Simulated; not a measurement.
Excited configurations of Db III: one electron is placed in a higher orbital outside [Rn] 5f14 6d2. The ground configuration is [Rn] 5f14 6d2 7s1. Calculated with a radial shooting solver on a logarithmic mesh with Libxc functionals: Dirac Kohn-Sham, LDA (Slater exchange, Perdew-Wang correlation), spin-unpolarised, spherical densities, point nucleus; open shells are shared between the two j in proportion to 2j + 1. Excitation = E - E(ground); binding = E(ion) - E, where the ion is the core of charge +3; n* = 3/sqrt(2 binding) in atomic units, and the quantum defect is n - n*. Eigenvalue and <r> are those of j = l + 1/2.

\begin{tabular}{lrrrrrr}
outer orbital & excitation (eV) & binding (eV) & n* & quantum defect & eigenvalue (eV) & <r> (bohr) \\ \hline
6f & 16.674 & 8.269 & 3.848 & 2.152 & -6.433 & 5.342 \\
7p & 7.874 & 17.069 & 2.678 & 4.322 & -13.217 & 3.763 \\
7d & 14.981 & 9.963 & 3.506 & 3.494 & -8.135 & 5.486 \\
7f & 19.482 & 5.461 & 4.735 & 2.265 & -4.502 & 9.499 \\
\end{tabular}

The Delta-SCF ionisation energy is 24.943 eV (NIST Atomic Spectra Database: 23 eV, theoretical). Self-interaction in the functional shifts the binding energies and quantum defects, so they are the method's values and not measured ones. Spin polarisation and multiplet splitting are left out, so open shells lie too high by an amount that depends on their filling. Sharing an open shell by 2j + 1 raises it above the true ground level by a part of the spin-orbit splitting, which enters the differences from NIST.

Beside tabulated values, note that spin-unpolarised runs miss the spin-polarisation part of the exchange energy of open shells.

Run times: 6 timed runs behind this took 0.22 to 0.26 s of wall time each (median 0.24 s), on one thread (processor not recorded).
